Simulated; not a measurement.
`Cc1ccc(O)c(O)c1`, charge 0, multiplicity 1.

**Question.** Give a relaxed structure at PBE0-D4/def2-TZVP. (Best estimate.)

**Answer.** Computed: 
Z-matrix (Å, degrees):
```
C
C 1 1.499
H 1 1.091 2 111.1
H 1 1.094 2 111.3 3 120.3
H 1 1.094 2 111.3 3 -120.2
C 2 1.387 1 121.3 3 0.4
C 2 1.394 1 120.2 3 -179.6
C 6 1.391 2 120.8 1 180.0
H 6 1.084 2 119.8 1 -0.0
C 7 1.381 2 121.1 1 -180.0
H 7 1.085 2 120.8 1 0.0
C 8 1.379 6 120.0 2 -0.0
H 8 1.086 6 120.2 2 180.0
O 10 1.353 7 120.2 2 -180.0
O 12 1.367 8 124.7 6 180.0
H 14 0.964 10 107.8 7 180.0
H 15 0.960 12 109.8 8 -0.0
```
Point group Cs.
This is one stationary point; other conformers may exist.

Wall time of a run on this molecule (17 atoms): PBE0-D4/def2-TZVP relaxation, 1.7 min. It ran on one NVIDIA H100 GPU, with 2 threads of AMD EPYC 7R13. The host and GPU were shared, so the time is rough. The program was a development build.
